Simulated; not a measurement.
```yaml
crystal:
  periodic: [false, false, false]
  atoms:
    - {symbol: W, position_ang: [-0.292220, -0.271163, -0.472319]}
    - {symbol: Si, position_ang: [0.380159, 0.381625, 1.857188]}
    - {symbol: F, position_ang: [-0.770484, 1.073066, 2.792365]}
    - {symbol: F, position_ang: [1.592182, 1.469628, 1.938014]}
    - {symbol: F, position_ang: [0.921777, -0.817590, 2.829142]}
    - {symbol: C, position_ang: [0.458030, 0.363276, -2.202352]}
    - {symbol: O, position_ang: [0.953796, 0.788664, -3.164024]}
    - {symbol: C, position_ang: [1.648540, -0.833157, -0.135025]}
    - {symbol: O, position_ang: [2.743676, -1.213710, 0.033076]}
    - {symbol: C, position_ang: [-2.357050, 0.015734, -0.782377]}
    - {symbol: O, position_ang: [-3.478435, 0.324803, -0.890816]}
    - {symbol: C, position_ang: [-0.637389, 1.728204, -0.190095]}
    - {symbol: O, position_ang: [-0.892145, 2.863806, -0.057055]}
    - {symbol: C, position_ang: [-0.229365, -2.361488, -0.736794]}
    - {symbol: O, position_ang: [-0.041074, -3.511699, -0.818918]}
basis:
  gaussian: {orbitals: def2-TZVPD, initial_orbitals: start.molden}
total_charge: -1
magnetization: {spin_polarized: true, initial_magnetization: 2}
hamiltonian: {xc: pbe0, dispersion: d4}
scf: {omitted_lower_state_checks: [starts]}
output: {orbitals: {seedname: orbitals}}
```

The file start.molden holds the orbitals of an earlier run on this structure, at another level or in another basis.

```sh
$ dft run in.yaml --threads 4 --pin off --events-out ev --progress --plain --max-ram 9574MiB
```

(1) Does this run fit into the memory that it is given?

Answers

(1) No. It has 591 basis functions, and the program plans for 12 GiB where 9 GiB are given.

Run time: the PBE0-D4/def2-TZVPD single point behind this (15 atoms in its input) lasted 36 s of wall time on 4 threads of Intel Xeon at 2.5 GHz. The host was shared, so the time is rough. The program was a development build.
